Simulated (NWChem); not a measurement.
```json
[
 {"": "A", "SMILES": "N[SiH]1COC1", "formula": "C2H7NOSi", "geometry optimised at": "PBE0/def2-SVP"},
 {"": "B", "SMILES": "C#CB(C)Cl", "formula": "C3H4BCl", "geometry optimised at": "PBE0/def2-SVP"},
 {"": "C", "SMILES": "C1CB(C1)O", "formula": "C3H7BO", "geometry optimised at": "PBE-D3(BJ)/def2-SVP"},
 {"": "D", "SMILES": "C[C](=O)[GeH3]", "formula": "C2H6GeO", "geometry optimised at": "PBE0/def2-SVP"}
]
```

Question: Rank by dipole moment, lowest first, as NWChem gives it at SCAN/6-31G*. Flexible species stand in one conformer each, which need not be the lowest.

Answer: C (1.50 D), B (1.91 D), D (2.36 D), A (3.13 D)
